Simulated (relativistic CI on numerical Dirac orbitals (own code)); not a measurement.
## Radial parameters of Ds XX

Method of calculation: Dirac-Coulomb-Breit CI, separate exchange-only KLI orbitals for each configuration, model QED (radiative potential, 1s self-energy scaled to tabulated hydrogen-like ionisation energies), unscaled Slater integrals (own radial code, finite nucleus).

Slater integrals F^k, G^k are unscaled and averaged over j, outside the closed core [Xe] 4f14 5d10 6p6; ζ comes from projecting the Hamiltonian with its Breit term on Σ l·s of the shell.

- 5f5.6s2: F^2(5f,5f) = 155160, F^4(5f,5f) = 105110, F^6(5f,5f) = 78888, ζ(5f) = 15409 cm⁻¹; <r>(5f) = 0.6587, <r^2>(5f) = 0.4949 (bohr units).
- 5f7: F^2(5f,5f) = 153850, F^4(5f,5f) = 104160, F^6(5f,5f) = 78132, ζ(5f) = 15040 cm⁻¹; <r>(5f) = 0.6645, <r^2>(5f) = 0.5038 (bohr units).
- 5f6.6s: F^2(5f,5f) = 154500, F^4(5f,5f) = 104640, F^6(5f,5f) = 78510, ζ(5f) = 15224, G^3(5f,6s) = 59689 cm⁻¹; <r>(5f) = 0.6616, <r^2>(5f) = 0.4993, <r>(6s) = 0.8741, <r^2>(6s) = 0.8471 (bohr units).

Averages of the first 7 configurations, taken without configuration mixing, which lowers the lowest level and can move excited configurations by several eV; other configurations of the list can lie among them:

```tsv
Configuration	Parity	States	Average energy above the lowest level (eV)
5f5.6s2	odd	2002	23.9
5f7	odd	3432	99.7
5f6.6s	even	6006	60.6
5f6.7s	even	6006	287.5
5f4.6s2.7s	even	2002	217.6
5f5.6s.7s	odd	8008	251.2
5f3.6s2.7s2	odd	364	420.9
```

Run time: the calculation behind this took 2 s on one thread (processor not recorded).
